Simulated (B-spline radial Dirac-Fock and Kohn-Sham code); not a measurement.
# Mc 5p1/2: cross section and angular parameters

System: atomic moscovium, 1s2 2s2 2p6 3s2 3p6 3d10 4s2 4p6 4d10 4f14 5s2 5p6 5d10 5f14 6s2 6p6 6d10 7s2 7p3 (predicted ground configuration); threshold 795.6 eV (orbital energy of the model). Calculated with a radial atomic solver, using Dirac-Hartree-Slater photoionisation with a Latter tail; cross sections with all multipoles, angular parameters from the dipole term and its interference with E2.

For linearly polarised light dσ/dΩ = σ/(4π) [1 + β P₂(cos θ) + (δ + γ cos²θ) sin θ cos φ], with θ from the polarisation vector and φ the angle between the beam and the projection of the electron momentum on the plane normal to the polarisation.

```
hν (eV)  σ (kb)      β      γ       δ
   1000    25.0  1.115  0.353   0.027
 1486.9    7.95  0.065  0.217   0.053
   2090    4.42  0.185  1.089  -0.025
   2320    3.89  0.358  1.307  -0.049
   3280       ?      ?      ?       ?
   4000    2.40  1.226  1.281  -0.081
   4940    1.96  1.421  0.989  -0.074
 5414.7    1.77  1.484  0.850  -0.070
   6520    1.43  1.580  0.579  -0.061
   8940   0.974  1.671  0.221  -0.047
 9251.7   0.931  1.677  0.193  -0.046
   9310   0.923  1.678  0.188  -0.046
  12000   0.643  1.701  0.064  -0.038
  12200   0.627  1.702  0.061  -0.037
```

Problem. Give the values at 3280 eV.

Solution. σ = 2.81 kb, β = 0.962, γ = 1.469, δ = -0.083.
